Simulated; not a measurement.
`C[SiH](O)[SiH2]O` + `FB(S)Cl` → `C[SiH](O)S` + `O[SiH2]B(F)Cl`  (redistribution)

Gas-phase electronic energies from the program, PBE0-D4/def2-TZVP geometries. CCSD(T)/CBS adds triple-zeta CCSD(T) − MP2 to the extrapolated MP2 energy (def2 sets, frozen cores). DFT in def2-TZVPP. Each species was taken in one conformer, which may not be the lowest.

Question: Is it downhill or uphill in electronic energy at CCSD(T)/CBS, and by how much? (Estimate.)

Answer: Computed: Nearly level: ΔE = -1.4 kJ/mol.

Question: What do these levels give: PBE-D4, r2SCAN-D4, ωB97X-V, ωB97M-V, PBE, HF/def2-TZVPP, SCS-MP2/def2-TZVPP, CCSD(T)/def2-TZVPP, HF/def2-QZVPP, SCS-MP2/def2-QZVPP, HF/CBS(def2), MP2/CBS(def2)? (Best estimate.)

Answer: the program gave: PBE-D4 8.0, r2SCAN-D4 4.0, ωB97X-V 1.7, ωB97M-V -1.2, PBE 7.5, HF/def2-TZVPP -5.8, SCS-MP2/def2-TZVPP 0.0, CCSD(T)/def2-TZVPP 1.5, HF/def2-QZVPP -6.9, SCS-MP2/def2-QZVPP -2.1, HF/CBS(def2) -7.0, MP2/CBS(def2) -2.3 kJ/mol.

Largest T1 diagnostic among the species: 0.013.

In def2-TZVPP, CCSD(T) changes the Hartree–Fock value by +7.3 kJ/mol (the triples alone add +1.0 kJ/mol) and MP2 changes it by +6.4 kJ/mol.

Wall times of runs on species here (5 to 13 atoms): PBE-D4/def2-TZVPP single point (4 runs), 1.5 to 3.6 s each on 2 to 4 threads; PBE0-D4/def2-TZVP vibrational analysis (3 runs), 40 s to 2.8 min each on 2 threads. They ran on Arm Neoverse V1 or Arm Neoverse V2 (where recorded). Some hosts were shared, and the program was a development build.
